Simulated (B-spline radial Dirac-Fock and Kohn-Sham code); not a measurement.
Method: Dirac-Fock energy differences between relaxed states, corrected for Breit and QED terms. Computed with a B-spline atomic structure program. Free neutral atoms.

Question: Order these X-ray lines by photon energy, lowest first.
A. Pa Lη
B. I Kβ2''
C. Fr Lγ5
D. Rb Kβ2'
E. Ra Lγ2
F. Cm Lβ2

Answer: A (14940.9 eV), D (15185.4 eV), C (16743.8 eV), F (18098.9 eV), E (18174.4 eV), B (33023.0 eV).
